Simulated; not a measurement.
Saddle point of CH9ClSi2, singlet (CH₆Si ([CH3][SiH3]) + SiH₃Cl ([SiH3][Cl]) → CH₆Si ([CH3][SiH3]) + SiH₃Cl ([SiH3][Cl]); bonds formed: Si1–Cl7, C2–Si6; bonds broken: Si1–C2, Si6–Cl7), PBE0-D4/def2-TZVP structure:

```xyz
13
angstrom
Si -0.4450 1.1978 0.7770
C -0.3679 0.1263 -0.9827
H -0.3679 0.5711 2.1092
H -1.9209 1.3156 0.5305
H 0.0352 2.5857 0.6190
Si 0.5498 -1.3889 0.0721
Cl 1.9816 0.5908 0.6286
H 0.4423 -1.5357 1.5350
H -0.5369 -2.2828 -0.4502
H 1.7601 -1.8995 -0.6033
H -1.3608 -0.1669 -1.3080
H -0.1678 1.1791 -1.2630
H 0.3983 -0.2927 -1.6641
```

Energies are electronic, without zero-point energy. Barriers and step energies count from the start structure reached by relaxing down the imaginary mode; all methods use the PBE0-D4 structures, on which another method's saddle can fall below an end. Computed with an electronic-structure code (basis: def2-TZVPP, with def2-QZVPP for the basis limit); correlated methods freeze the cores. B3LYP uses VWN-RPA correlation. Extrapolation: Hartree–Fock as exp(−7.88 √X), correlation as X^−2.97.

| method | barrier (kcal/mol) | step energy (kcal/mol) |
| --- | --- | --- |
| SPW92 | 47.54 | 0.00 |
| PBE-D4 | 55.47 | 0.00 |
| BLYP-D4 | 62.71 | 0.00 |
| r2SCAN-D4 | 59.77 | 0.00 |
| B97M-V | 63.80 | 0.00 |
| PBE0-D4 | ? | 0.00 |
| B3LYP-D4 | 65.02 | 0.00 |
| r2SCAN0-D4 | ? | 0.00 |
| BHLYP-D4 | ? | 0.00 |
| CAM-B3LYP-D4 | 66.82 | 0.00 |
| wB97X-V | 63.90 | 0.00 |
| wB97M-V | 60.81 | 0.00 |
| B2PLYP | 66.94 | 0.00 |
| PBE-QIDH | 61.41 | 0.00 |
| RPA on PBE | 65.21 | 0.00 |
| HF | 83.60 | -0.01 |
| MP2 | 62.76 | 0.00 |
| CCSD | 67.87 | 0.00 |
| CCSD(T) | 64.83 | 0.00 |

(1) Fill in the withheld barriers. (An estimate is asked for; the value comes from the calculation.)

T1 diagnostic: at most 0.011.

Answers

(1) Computed: PBE0-D4 58.62; r2SCAN0-D4 61.34; BHLYP-D4 68.71 kcal/mol. Each is the energy of the saddle less that of the start structure, by the same method.

For comparison, the barrier by CCSD(T) at an estimated basis limit (MP2 extrapolated from triple and quadruple zeta, plus CCSD(T) − MP2 in triple zeta) is 63.17 kcal/mol.

Ligand swaps between two centres remove the fluorinated layer in thermal atomic layer etching, and scramble precursors in the gas phase.

Labels in which every atom is bracketed show which atoms are joined, not bond orders.

For scale, one of the runs: CCSD(T)/def2-TZVPP, 283 basis functions, launched by `dft run in.yaml --threads 8 --pin off --events-out ev --progress --plain --max-ram 19148MiB`. Hardware: 8 CPU threads of an Arm Neoverse V2, shared host. Wall time 78 s; peak host memory 7.6 GiB.
